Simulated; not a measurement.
Input (B3LYP-D3(BJ)/def2-TZVP):

Input:
```yaml
crystal:
  periodic: [false, false, false]
  atoms:
    - {symbol: C, position_ang: [1.48311920, -0.19843796, 0.18357327]}
    - {symbol: C, position_ang: [0.27407384, -0.02161053, 0.03609629]}
    - {symbol: C, position_ang: [-1.03808584, 0.16955101, -0.12505475]}
    - {symbol: H, position_ang: [2.52988022, -0.35176447, 0.31335380]}
    - {symbol: H, position_ang: [-1.41660764, 1.03811319, -0.66395582]}
    - {symbol: H, position_ang: [-1.76040591, -0.53958309, 0.27943880]}
basis:
  gaussian:
    orbitals: def2-TZVP
hamiltonian:
  xc: b3lyp
  dispersion: d3bj
total_charge: 1
relax: {f_tol: 0.002, max_steps: 150}
```

Output:

```
WARN dft: RAYON_NUM_THREADS=1 ignored (pool sized by the plan → 1); use --threads N
Functional definition: B3LYP
integrals: 0.02 GiB planned
672 factors; their error is unknown
mean field: 0.28 GiB planned
mean field evaluation 1: about -3141.4353 eV, gradient 5.8e1 eV
mean field evaluation 2: about -3139.3796 eV, gradient 6.1e1 eV
mean field evaluation 4: about -3149.1066 eV, gradient 8.2e0 eV
mean field evaluation 8: about -3149.2796 eV, gradient 4.8e-1 eV
mean field evaluation 16: about -3149.2799 eV, gradient 1.3e-5 eV
mean field -3149.27987562 eV, -115.7339007704 hartree, gradient 1.3e-5 eV, S^2 0.000000; 0 other end points of the search recorded, 0 dependent functions left out
the calculation of the forces begins
reference -3149.28007804 eV, -115.7339082092 hartree; 10, 10 occupied and 101, 101 virtual orbitals, 672 factors
relax step   1: F+E_penalty+E_count = -3149.41575058 eV  Δ(F+E_penalty+E_count) = +0.000e0 eV  max|allowed force component| = 9.178e-1 eV/Å  Δτ_max = 0.0000 Å  (30 SCF iters, accepted)
these checks for a lower state are left out or cut short: starts, cluster_reference, orbital_swaps, neighbouring_geometries, increment
integrals: 0.02 GiB planned
672 factors; their error is unknown
mean field: 0.28 GiB planned
mean field -3149.28378172 eV, -115.7340443170 hartree, gradient 9.1e-6 eV, S^2 0.000000; 0 other end points of the search recorded, 0 dependent functions left out
the calculation of the forces begins
reference -3149.28398398 eV, -115.7340517501 hartree; 10, 10 occupied and 101, 101 virtual orbitals, 672 factors
relax step   2: F+E_penalty+E_count = -3149.41970340 eV  Δ(F+E_penalty+E_count) = -3.953e-3 eV  max|allowed force component| = 1.451e-1 eV/Å  Δτ_max = 0.0043 Å  (34 SCF iters, accepted)
these checks for a lower state are left out or cut short: starts, cluster_reference, orbital_swaps, neighbouring_geometries, increment
integrals: 0.02 GiB planned
672 factors; their error is unknown
mean field: 0.28 GiB planned
mean field -3149.25534377 eV, -115.7329992417 hartree, gradient 9.5e-6 eV, S^2 0.000000; 0 other end points of the search recorded, 0 dependent functions left out
the calculation of the forces begins
reference -3149.25554622 eV, -115.7330066815 hartree; 10, 10 occupied and 101, 101 virtual orbitals, 672 factors
relax step   3: F+E_penalty+E_count = -3149.39125263 eV  Δ(F+E_penalty+E_count) = +2.845e-2 eV  max|allowed force component| = 7.546e-1 eV/Å  Δτ_max = 0.0521 Å  (33 SCF iters, rejected (line search))
these checks for a lower state are left out or cut short: starts, cluster_reference, orbital_swaps, neighbouring_geometries, increment
integrals: 0.02 GiB planned
672 factors; their error is unknown
mean field: 0.28 GiB planned
mean field evaluation 32: about -3149.2953 eV, gradient 2.9e-4 eV
mean field -3149.28383932 eV, -115.7340464336 hartree, gradient 9.2e-6 eV, S^2 0.000000; 0 other end points of the search recorded, 0 dependent functions left out
the calculation of the forces begins
reference -3149.28404159 eV, -115.7340538671 hartree; 10, 10 occupied and 101, 101 virtual orbitals, 672 factors
relax step   4: F+E_penalty+E_count = -3149.41976161 eV  Δ(F+E_penalty+E_count) = -5.821e-5 eV  max|allowed force component| = 1.851e-1 eV/Å  Δτ_max = 0.0029 Å  (34 SCF iters, accepted)
these checks for a lower state are left out or cut short: starts, cluster_reference, orbital_swaps, neighbouring_geometries, increment
integrals: 0.02 GiB planned
672 factors; their error is unknown
mean field: 0.28 GiB planned
mean field -3149.28403826 eV, -115.7340537446 hartree, gradient 9.2e-6 eV, S^2 0.000000; 0 other end points of the search recorded, 0 dependent functions left out
the calculation of the forces begins
reference -3149.28424050 eV, -115.7340611770 hartree; 10, 10 occupied and 101, 101 virtual orbitals, 672 factors
relax step   5: F+E_penalty+E_count = -3149.41994003 eV  Δ(F+E_penalty+E_count) = -1.784e-4 eV  max|allowed force component| = 1.766e-2 eV/Å  Δτ_max = 0.0019 Å  (36 SCF iters, accepted)
these checks for a lower state are left out or cut short: starts, cluster_reference, orbital_swaps, neighbouring_geometries, increment
integrals: 0.02 GiB planned
672 factors; their error is unknown
mean field: 0.28 GiB planned
mean field -3149.28403792 eV, -115.7340537322 hartree, gradient 9.2e-6 eV, S^2 0.000000; 0 other end points of the search recorded, 0 dependent functions left out
the calculation of the forces begins
reference -3149.28424017 eV, -115.7340611647 hartree; 10, 10 occupied and 101, 101 virtual orbitals, 672 factors
relax step   6: F+E_penalty+E_count = -3149.41994274 eV  Δ(F+E_penalty+E_count) = -2.708e-6 eV  max|allowed force component| = 1.989e-4 eV/Å  Δτ_max = 0.0003 Å  (33 SCF iters, accepted)
integrals: 0.02 GiB planned
672 factors; their error is unknown
mean field: 0.28 GiB planned
mean field evaluation 64: about -3149.2954 eV, gradient 2.5e-1 eV
mean field -3149.28403792 eV, -115.7340537322 hartree, gradient 9.2e-6 eV, S^2 0.000000; 1 other end points of the search recorded, 0 dependent functions left out
the calculation of the forces begins
reference -3149.28424017 eV, -115.7340611647 hartree; 10, 10 occupied and 101, 101 virtual orbitals, 672 factors
Total energy: -3149.42014499 eV, -115.7390555748 hartree
Atom 0 at     1.478396    -0.197776     0.183664 Å, force    -0.000055     0.000068     0.000125 eV/Å
Atom 1 at     0.276194    -0.022498     0.036281 Å, force    -0.000141    -0.000154     0.000069 eV/Å
Atom 2 at    -1.041201     0.169601    -0.125200 Å, force    -0.000059     0.000108    -0.000157 eV/Å
Atom 3 at     2.533333    -0.351572     0.313033 Å, force     0.000199    -0.000062    -0.000061 eV/Å
Atom 4 at    -1.414287     1.039049    -0.664391 Å, force    -0.000118    -0.000004     0.000021 eV/Å
Atom 5 at    -1.760460    -0.540536     0.280066 Å, force     0.000173     0.000043     0.000002 eV/Å
Dipole moment:    -0.087940     0.012829    -0.010772 e Å
```
